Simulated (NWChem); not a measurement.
```tsv
	SMILES	formula	geometry optimised at
A	F[SiH]1N[SiH2]N1	Si2N2H5F	PBE0/def2-SVP
B	CN[Si](F)(F)F	CH4F3NSi	PBE0/def2-SVP
C	[NH2][Al]([F])[F]	AlNH2F2	PBE0/def2-SVP
D	ClC(Cl)=CBr	C2HBrCl2	PBE0/def2-SVP
```

Task: Rank by dipole moment, lowest first, as NWChem gives it at B97-2/6-31G*. Flexible species stand in one conformer each, which need not be the lowest.

Result: D (0.87 D), A (1.48 D), C (2.67 D), B (3.06 D)
